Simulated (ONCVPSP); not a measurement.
PBEsol ONCV dataset for Np (Z = 93), scalar-relativistic all-electron reference.

```json
{"Element": "Np (Z = 93)", "Generator": "ONCVPSP 4.0.1", "Type": "optimised norm-conserving Vanderbilt (ONCV)", "Functional": "PBEsol", "Relativity": "scalar-relativistic", "Frozen core": "[Xe] 4f14 5d10", "Valence charge": "15", "Reference configuration": "5f4 6s2 6p6 6d1 7s1.5 (charge +0.5)", "Partial waves": "6s+7s: rc 2.40 bohr, ncon 4, nbas 8, qcut 5.8 1/bohr, 2 projectors; 6p: rc 2.70 bohr, ncon 4, nbas 9, qcut 5.9 1/bohr, 1 projector; 6d: rc 2.85 bohr, ncon 3, nbas 7, qcut 3.2 1/bohr, 2 projectors, debl 1.5 Ha; 5f: rc 1.40 bohr, ncon 4, nbas 9, qcut 11.6 1/bohr, 2 projectors, debl 2.5 Ha", "Local potential": "polynomial inside 1.35 bohr (lpopt 5, dvloc0 0 Ha)", "Core correction": "none"}
```

All-electron outer shells of the reference configuration (PBEsol, scalar-relativistic, ld1.x):

```tsv
shell	level (eV)	outermost node (bohr)	outermost maximum (bohr)
5d	-107.56	0.42	0.78
6s	-52.98	0.76	1.32
6p	-26.98	0.87	1.58
5f	-7.24	0.43	1.02
7s	-6.84	1.71	3.34
6d	-5.00	1.05	2.32
```

What the tests gave:

- Cutoffs needed: 52 Ha and 59 Ha (the cutoffs (Ha) at which the residual kinetic energy of the hardest occupied pseudo-wave falls to 1 and 0.1 mHa per electron)
- Ghost test: ghosts flagged at negative energy: s at -93.5 eV, p at -29.8 eV; GHOST(+) flagged for d at 121.4 eV; a true bound ghost makes a file unfit for plane-wave use
- Configuration tests: 2 of 4 tests not solved or not reliable

Generation and tests took about 8.7 s on one core of a shared server CPU.
